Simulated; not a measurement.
# Nudged elastic band run: CH5Cl2NOSi

The input (input.yaml):

```yaml
crystal:
  periodic: [false, false, false]
  atoms:
    - { symbol: Si, position_ang: [0.715797, 0.807792, 0.191351] }
    - { symbol: O, position_ang: [2.335408, 0.499653, 0.415338] }
    - { symbol: "N", position_ang: [-0.008847, -0.684674, -0.212471] }
    - { symbol: C, position_ang: [-1.427417, -1.038943, -0.151235] }
    - { symbol: H, position_ang: [0.574642, -1.326264, -0.75687] }
    - { symbol: Cl, position_ang: [-0.226644, 1.558196, 1.893154] }
    - { symbol: Cl, position_ang: [0.560313, 2.330638, -1.252221] }
    - { symbol: H, position_ang: [2.92754, 1.252073, 0.229421] }
    - { symbol: H, position_ang: [-1.94353, -0.370355, 0.56395] }
    - { symbol: H, position_ang: [-1.943833, -0.94885, -1.134044] }
    - { symbol: H, position_ang: [-1.563329, -2.079367, 0.213625] }
magnetization:
  spin_polarized: true
basis:
  gaussian: { orbitals: def2-SVP }
hamiltonian:
  xc: blyp
  dispersion: d4
neb:
  order_check: false
  images: 9
  f_tol: 0.05
  max_iterations: 60
  final_atoms:
    - { symbol: Si, position_ang: [0.73550997, 0.76538913, 0.27163255] }
    - { symbol: O, position_ang: [2.36914053, 0.45107148, 0.27931984] }
    - { symbol: "N", position_ang: [-0.02611013, -0.64597277, -0.31641981] }
    - { symbol: C, position_ang: [-1.43959245, -1.01068853, -0.20418143] }
    - { symbol: H, position_ang: [0.4949195, -1.16273026, -1.03059929] }
    - { symbol: Cl, position_ang: [-0.03316721, 1.18885768, 2.16215283] }
    - { symbol: Cl, position_ang: [0.43720376, 2.51423042, -0.86003965] }
    - { symbol: H, position_ang: [2.93929475, 1.23451154, 0.16891785] }
    - { symbol: H, position_ang: [-2.04469088, -0.70479462, -1.08824333] }
    - { symbol: H, position_ang: [-1.55604212, -2.10681984, -0.07107808] }
    - { symbol: H, position_ang: [-1.87636573, -0.52315524, 0.68853652] }
  initial_path:
    images:
      - { positions_ang: [[0.715797, 0.807792, 0.191351], [2.335408, 0.499653, 0.415338], [-0.008847, -0.684674, -0.212471], [-1.427417, -1.038943, -0.151235], [0.574642, -1.326264, -0.75687], [-0.226644, 1.558196, 1.893154], [0.560313, 2.330638, -1.252221], [2.92754, 1.252073, 0.229421], [-1.94353, -0.370355, 0.56395], [-1.943833, -0.94885, -1.134044], [-1.563329, -2.079367, 0.213625]] }
      - { positions_ang: [[0.63125533, 0.86624299, 0.24509303], [2.28421402, 0.4215918, 0.36217934], [-0.04668497, -0.61642838, -0.2063193], [-1.42517602, -1.05207244, -0.18238731], [0.68170121, -1.19125167, -0.64569396], [-0.12333191, 1.57716171, 1.99125137], [0.53441329, 2.41787459, -1.13450983], [2.86311972, 1.08659584, 0.06659868], [-1.99576459, -0.40137912, 0.29288146], [-1.79556169, -1.15462133, -1.09226477], [-1.6080844, -1.953815, 0.30316929]] }
      - { positions_ang: [[0.54671366, 0.92469398, 0.29883505], [2.23302004, 0.3435306, 0.30902069], [-0.08452294, -0.54818275, -0.20016761], [-1.42293503, -1.06520188, -0.21353962], [0.78876042, -1.05623933, -0.53451792], [-0.02001982, 1.59612743, 2.08934873], [0.50851359, 2.50511117, -1.01679865], [2.79869944, 0.92111868, -0.09622364], [-2.04799918, -0.43240323, 0.02181293], [-1.64729038, -1.36039266, -1.05048554], [-1.65283981, -1.82826299, 0.39271358]] }
      - { positions_ang: [[0.46217199, 0.98314497, 0.35257708], [2.18182607, 0.26546939, 0.25586203], [-0.1223609, -0.47993713, -0.19401591], [-1.42069405, -1.07833132, -0.24469194], [0.89581964, -0.921227, -0.42334187], [0.08329227, 1.61509314, 2.1874461], [0.48261388, 2.59234776, -0.89908748], [2.73427916, 0.75564152, -0.25904596], [-2.10023377, -0.46342735, -0.24925561], [-1.49901907, -1.566164, -1.0087063], [-1.69759521, -1.70271099, 0.48225786]] }
      - { positions_ang: [[0.37763032, 1.04159596, 0.40631911], [2.13063209, 0.18740819, 0.20270338], [-0.16019887, -0.4116915, -0.18786422], [-1.41845306, -1.09146077, -0.27584425], [1.00287885, -0.78621466, -0.31216583], [0.18660436, 1.63405886, 2.28554347], [0.45671418, 2.67958434, -0.7813763], [2.66985888, 0.59016436, -0.42186828], [-2.15246836, -0.49445146, -0.52032415], [-1.35074777, -1.77193533, -0.96692707], [-1.74235061, -1.57715898, 0.57180215]] }
      - { positions_ang: [[0.29308865, 1.10004695, 0.46006113], [2.07943811, 0.10934699, 0.14954472], [-0.19803684, -0.34344588, -0.18171252], [-1.41621208, -1.10459021, -0.30699656], [1.10993806, -0.65120233, -0.20098979], [0.28991644, 1.65302457, 2.38364083], [0.43081447, 2.76682093, -0.66366513], [2.60543861, 0.4246872, -0.5846906], [-2.20470295, -0.52547558, -0.79139269], [-1.20247646, -1.97770666, -0.92514784], [-1.78710602, -1.45160698, 0.66134644]] }
      - { positions_ang: [[0.38157291, 1.03311538, 0.42237542], [2.13737859, 0.17769189, 0.17549975], [-0.1636515, -0.40395126, -0.20865398], [-1.42088815, -1.08580987, -0.28643353], [0.98693435, -0.75350791, -0.36691169], [0.22529971, 1.56019119, 2.33934323], [0.43209233, 2.71630282, -0.70294003], [2.67220983, 0.58665207, -0.43396891], [-2.17270054, -0.56133939, -0.85076282], [-1.27318959, -2.0035293, -0.75433389], [-1.80495796, -1.26591663, 0.66678446]] }
      - { positions_ang: [[0.47005718, 0.96618382, 0.3846897], [2.19531908, 0.24603678, 0.20145477], [-0.12926615, -0.46445664, -0.23559544], [-1.42556423, -1.06702954, -0.26587051], [0.86393064, -0.8558135, -0.53283359], [0.16068298, 1.46735782, 2.29504563], [0.43337019, 2.66578472, -0.74221494], [2.73898106, 0.74861694, -0.28324722], [-2.14069812, -0.5972032, -0.91013294], [-1.34390272, -2.02935193, -0.58351994], [-1.8228099, -1.08022628, 0.67222247]] }
      - { positions_ang: [[0.55854144, 0.89925226, 0.34700398], [2.25325956, 0.31438168, 0.22740979], [-0.09488081, -0.52496201, -0.26253689], [-1.4302403, -1.0482492, -0.24530748], [0.74092692, -0.95811909, -0.69875549], [0.09606625, 1.37452444, 2.25074803], [0.43464804, 2.61526662, -0.78148984], [2.80575229, 0.9105818, -0.13252553], [-2.10869571, -0.633067, -0.96950307], [-1.41461585, -2.05517457, -0.41270599], [-1.84066185, -0.89453593, 0.67766049]] }
      - { positions_ang: [[0.64702571, 0.8323207, 0.30931826], [2.31120004, 0.38272658, 0.25336482], [-0.06049547, -0.58546739, -0.28947835], [-1.43491637, -1.02946886, -0.22474445], [0.61792321, -1.06042467, -0.86467739], [0.03144952, 1.28169106, 2.20645043], [0.4359259, 2.56474852, -0.82076474], [2.87252352, 1.07254667, 0.01819616], [-2.07669329, -0.66893081, -1.0288732], [-1.48532898, -2.08099721, -0.24189203], [-1.85851379, -0.70884558, 0.68309851]] }
      - { positions_ang: [[0.73550997, 0.76538913, 0.27163255], [2.36914053, 0.45107148, 0.27931984], [-0.02611013, -0.64597277, -0.31641981], [-1.43959245, -1.01068853, -0.20418143], [0.4949195, -1.16273026, -1.03059929], [-0.03316721, 1.18885768, 2.16215283], [0.43720376, 2.51423042, -0.86003965], [2.93929475, 1.23451154, 0.16891785], [-2.04469088, -0.70479462, -1.08824333], [-1.55604212, -2.10681984, -0.07107808], [-1.87636573, -0.52315524, 0.68853652]] }
```

Run as:

```bash
$ dft run input.yaml --threads 4 --pin off --max-ram 5120MiB --backend cpu --events-out ev --progress --plain --runs-dir out
```

Output, in part (warnings, iteration lines, the closing report on the highest movable image, with atoms numbered from 0):

```
NEB end point (image 0): max|allowed force component| = 1.738e-2 eV/Å (the criterion of neb.relax_end_points is 1.000e-2)
NEB end point (image 10): max|allowed force component| = 1.110e-2 eV/Å (the criterion of neb.relax_end_points is 1.000e-2)
NEB iter   1: max|band force component| = 9.943e0 eV/Å  barrier→ = 3.5792 eV  barrier← = 3.5792 eV  Δτ_max = 0.1971 Å  (337 SCF iters)
NEB iter   2: max|band force component| = 2.540e0 eV/Å  barrier→ = 2.3611 eV  barrier← = 2.3610 eV  Δτ_max = 0.1990 Å  (314 SCF iters)
NEB iter   3: max|band force component| = 5.574e0 eV/Å  barrier→ = 1.9382 eV  barrier← = 1.9382 eV  Δτ_max = 0.0998 Å  (302 SCF iters)
NEB iter   4: max|band force component| = 1.981e0 eV/Å  barrier→ = 1.2360 eV  barrier← = 1.2359 eV  Δτ_max = 0.2000 Å  (274 SCF iters)
NEB iter   5: max|band force component| = 4.246e0 eV/Å  barrier→ = 1.0375 eV  barrier← = 1.0374 eV  Δτ_max = 0.0999 Å  (277 SCF iters)
NEB iter   6: max|band force component| = 1.394e0 eV/Å  barrier→ = 0.5658 eV  barrier← = 0.5657 eV  Δτ_max = 0.2000 Å  (274 SCF iters)
NEB iter   7: max|band force component| = 9.857e-1 eV/Å  barrier→ = 0.3123 eV  barrier← = 0.3122 eV  Δτ_max = 0.2000 Å  (276 SCF iters)
NEB iter   8: max|band force component| = 1.007e0 eV/Å  barrier→ = 0.1763 eV  barrier← = 0.1763 eV  Δτ_max = 0.1973 Å  (272 SCF iters)
NEB iter   9: max|band force component| = 6.292e-1 eV/Å  barrier→ = 0.0731 eV  barrier← = 0.0731 eV  Δτ_max = 0.1975 Å  (276 SCF iters)
NEB iter  10: max|band force component| = 2.517e-1 eV/Å  barrier→ = 0.0543 eV  barrier← = 0.0543 eV  CI = image 7  Δτ_max = 0.1988 Å  (277 SCF iters)
NEB iter  11: max|band force component| = 2.323e-1 eV/Å  barrier→ = 0.0560 eV  barrier← = 0.0559 eV  CI = image 7  Δτ_max = 0.1402 Å  (273 SCF iters)
NEB iter  12: max|band force component| = 1.085e-1 eV/Å  barrier→ = 0.0466 eV  barrier← = 0.0466 eV  CI = image 7  Δτ_max = 0.0388 Å  (277 SCF iters)
NEB iter  13: max|band force component| = 9.214e-2 eV/Å  barrier→ = 0.0447 eV  barrier← = 0.0447 eV  CI = image 7  Δτ_max = 0.0691 Å  (269 SCF iters)
NEB iter  14: max|band force component| = 9.167e-2 eV/Å  barrier→ = 0.0447 eV  barrier← = 0.0446 eV  CI = image 7  Δτ_max = 0.0497 Å  (279 SCF iters)
NEB iter  15: max|band force component| = 1.069e-1 eV/Å  barrier→ = 0.0443 eV  barrier← = 0.0442 eV  CI = image 7  Δτ_max = 0.0196 Å  (265 SCF iters)
NEB iter  16: max|band force component| = 7.016e-2 eV/Å  barrier→ = 0.0441 eV  barrier← = 0.0440 eV  CI = image 7  Δτ_max = 0.0174 Å  (260 SCF iters)
NEB iter  17: max|band force component| = 3.677e-2 eV/Å  barrier→ = 0.0440 eV  barrier← = 0.0440 eV  CI = image 7  Δτ_max = 0.0000 Å  (551 SCF iters)
Total energy: -37567.90554946 eV, -1380.5950645016 hartree
Atom 0 at     0.723722     0.792744     0.229684 Å, force    -0.011921     0.000488     0.002372 eV/Å
Atom 1 at     2.359326     0.495818     0.277471 Å, force     0.009376    -0.009788    -0.003105 eV/Å
Atom 2 at    -0.017790    -0.644524    -0.311624 Å, force    -0.004159     0.001994     0.001225 eV/Å
Atom 3 at    -1.432207    -1.009709    -0.184568 Å, force     0.001173     0.004120    -0.000376 eV/Å
Atom 4 at     0.588259    -1.335371    -0.756575 Å, force     0.005745     0.000440    -0.001580 eV/Å
Atom 5 at    -0.069803     1.311391     2.088867 Å, force    -0.001731     0.002247     0.000552 eV/Å
Atom 6 at     0.383369     2.463109    -0.996243 Å, force     0.003532    -0.002731     0.001233 eV/Å
Atom 7 at     2.931128     1.271434     0.130139 Å, force    -0.001834     0.006108    -0.000204 eV/Å
Atom 8 at    -2.099507    -0.227609    -0.607285 Å, force    -0.001160    -0.001421     0.001115 eV/Å
Atom 9 at    -1.631176    -1.944357    -0.743033 Å, force    -0.001768    -0.001871     0.000298 eV/Å
Atom 10 at    -1.735222    -1.173027     0.873164 Å, force     0.002746     0.000412    -0.001529 eV/Å
Dipole moment:     0.105346    -0.271369    -0.222115 e Å
```

The forces met the threshold. A vibrational analysis at the climbing image gives one clearly imaginary mode, 201i cm⁻¹: a first-order saddle point.

Final band:

| image | path coordinate (Å) | energy (kcal/mol) |
| --- | --- | --- |
| 0 | 0.00 | 0.0 |
| 1 | 0.33 | 0.1 |
| 2 | 0.65 | 0.3 |
| 3 | 0.98 | 0.5 |
| 4 | 1.30 | 0.6 |
| 5 | 1.63 | 0.7 |
| 6 | 1.96 | 0.9 |
| 7 | 2.28 | 1.0 |
| 8 | 2.72 | 0.7 |
| 9 | 3.15 | 0.2 |
| 10 | 3.58 | 0.0 |

Time of the run: 10 min on 4 threads of Arm Neoverse N1, on a shared host, peak memory 0.22 GiB.
